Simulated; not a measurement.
`CB(F)[NH][AlH2]` + ethanol → `CCOB(C)F` + `[NH2][AlH2]`  (ligand exchange at a B–N bond)

Calculated with an electronic-structure code (gas phase, PBE0-D4/def2-TZVP geometries, no zero-point term in ΔE). CBS: MP2 limit from def2 TZ/QZ plus the TZ coupled-cluster correction, frozen cores. This one scheme is used for every species. DFT in def2-TZVPP. One conformer a species, not always the lowest. Close contacts that the SMILES don't draw, and that count in the energies: Al···F 2.01 Å in `CB(F)[NH][AlH2]`.

| level | ΔE (kJ/mol) |
| --- | --- |
| B2PLYP | -37.5 |
| HF/CBS(def2) | -45.3 |

Task: What does CCSD(T)/CBS give? (Estimate.)

Result: the program gave: -30.3 kJ/mol. The listed levels differ from it by -7.2, -15.0 kJ/mol.

Largest T1 diagnostic among the species: 0.012.

In def2-TZVPP, CCSD(T) changes the Hartree–Fock value by +13.6 kJ/mol (the triples alone add +1.7 kJ/mol) and MP2 changes it by +14.7 kJ/mol.

CCSD(T)/CBS has its own doubt, a few kJ/mol and more with outer-core shells, so smaller differences from it don't rank the levels.

Wall times of runs on species here: PBE0-D4/def2-TZVP vibrational analysis (3 runs), 46 s to 1.7 min each. They ran on 2 to 4 threads of Arm Neoverse V2 (where recorded). Some shared hosts; development build.
